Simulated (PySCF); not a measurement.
# SMILES C[C@@]1(OCC)C[C@H]1O, C$_{6}$H$_{12}$O$_{2}$

Molfile (atoms numbered from 1):
```
C6H12O2
     RDKit          3D

 20 20  0  0  0  0  0  0  0  0999 V2000
    2.8752   -0.7059   -0.2267 C   0  0  0  0  0  0  0  0  0  0  0  0
    1.5911    0.0147   -0.6063 C   0  0  0  0  0  0  0  0  0  0  0  0
    0.7379    0.0264    0.5277 O   0  0  0  0  0  0  0  0  0  0  0  0
   -0.6019    0.3126    0.2560 C   0  0  2  0  0  0  0  0  0  0  0  0
   -0.9029    1.7301   -0.1787 C   0  0  0  0  0  0  0  0  0  0  0  0
   -1.5814   -0.4036    1.1442 C   0  0  0  0  0  0  0  0  0  0  0  0
   -1.4357   -0.8147   -0.3004 C   0  0  1  0  0  0  0  0  0  0  0  0
   -2.4360   -0.5199   -1.2212 O   0  0  0  0  0  0  0  0  0  0  0  0
    2.6550   -1.7270    0.0719 H   0  0  0  0  0  0  0  0  0  0  0  0
    3.3463   -0.1971    0.6094 H   0  0  0  0  0  0  0  0  0  0  0  0
    3.5588   -0.7182   -1.0709 H   0  0  0  0  0  0  0  0  0  0  0  0
    1.0933   -0.4961   -1.4420 H   0  0  0  0  0  0  0  0  0  0  0  0
    1.8172    1.0446   -0.9176 H   0  0  0  0  0  0  0  0  0  0  0  0
   -0.5202    2.4293    0.5619 H   0  0  0  0  0  0  0  0  0  0  0  0
   -0.4384    1.9401   -1.1400 H   0  0  0  0  0  0  0  0  0  0  0  0
   -1.9748    1.8613   -0.2847 H   0  0  0  0  0  0  0  0  0  0  0  0
   -2.4727    0.1319    1.4315 H   0  0  0  0  0  0  0  0  0  0  0  0
   -1.1832   -1.0655    1.8960 H   0  0  0  0  0  0  0  0  0  0  0  0
   -0.9269   -1.7601   -0.4819 H   0  0  0  0  0  0  0  0  0  0  0  0
   -3.2059   -1.0722   -1.0408 H   0  0  0  0  0  0  0  0  0  0  0  0
  1  2  1  0
  2  3  1  0
  4  3  1  1
  4  5  1  0
  4  6  1  0
  6  7  1  0
  7  8  1  0
  7  4  1  0
  1  9  1  0
  1 10  1  0
  1 11  1  0
  2 12  1  0
  2 13  1  0
  5 14  1  0
  5 15  1  0
  5 16  1  0
  6 17  1  0
  6 18  1  0
  7 19  1  1
  8 20  1  0
M  END
```

Method used: PySCF 2.14.0, TDDFT LC-wPBE/def2-SVPD circular dichroism and optical rotation, one conformer, gas phase. Geometry: GFN2-xTB.

The molecule is flexible and this is one conformer; a measurement averages over conformers.

Q: Draw the ECD and absorption spectra from the lowest 8 states, each a Gaussian of half-width 0.2 eV at 1/e height.

A: 
```
E (eV)  λ (nm)  Δε (L mol⁻¹ cm⁻¹)  ε (L mol⁻¹ cm⁻¹)
  6.95     178              +0.04             0.916
  7.10     175              +0.96              22.2
  7.25     171              +7.55               175
  7.40     168             +19.37               451
  7.55     164             +17.67               457
  7.70     161             +12.95               544
  7.85     158             +14.56               743
  8.00     155              +6.19               416
  8.15     152              -5.65               223
  8.30     149              -8.86               687
  8.45     147              +5.82              2010
  8.60     144             +24.71              3700
  8.75     142             +20.21              5020
  8.90     139              -3.79              4560
```
Δε uses R in velocity form, ε uses f in length form. Only the states computed contribute, so the short-wavelength end is incomplete.

The PySCF run behind this (20 atoms in its input) took 2 min (wall time) on one thread of Intel Xeon Platinum 8259CL, with a peak memory of 1 GiB. The host was shared, so the time is rough.
